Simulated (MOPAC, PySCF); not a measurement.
Ligands exchanged one at a time, B N(CH3)2-H. All species are isolated molecules in the gas phase. One relaxed conformer stands for each flexible species; it need not be the lowest. Strings in code marks are SMILES.

Quantity: redistribution energy (mixed species minus the weighted end members), in eV. Semi-empirical values (MOPAC) are differences of heats of formation.

Level 1: B3LYP/6-31G* // PBE0-D4/def2-SVP (PySCF)
Level 2: PBE/6-31G* // PBE0-D4/def2-SVP (PySCF)
Level 3: HF/3-21G // PBE0-D4/def2-SVP (PySCF)
Level 4: PM6 // PBE0-D4/def2-SVP (MOPAC)

```json
[
 {"species": "2 of 3 N(CH3)2 replaced by H: `CN(C)B` (H–B–N–C torsion 0°)", "level 2": "-0.80", "level 3": "-0.61", "level 4": "-1.08"},
 {"species": "1 of 3 N(CH3)2 replaced by H: `CN(C)BN(C)C` (C–N–B–N torsion -16°, N–B–N–C torsion -16°)", "level 2": "-0.51", "level 3": "-0.358", "level 4": "-0.79"}
]
```

Task: What does level 1 give for each?

Result: 
- 2 of 3 N(CH3)2 replaced by H: `CN(C)B` (H–B–N–C torsion 0°): -0.78
- 1 of 3 N(CH3)2 replaced by H: `CN(C)BN(C)C` (C–N–B–N torsion -16°, N–B–N–C torsion -16°): -0.50
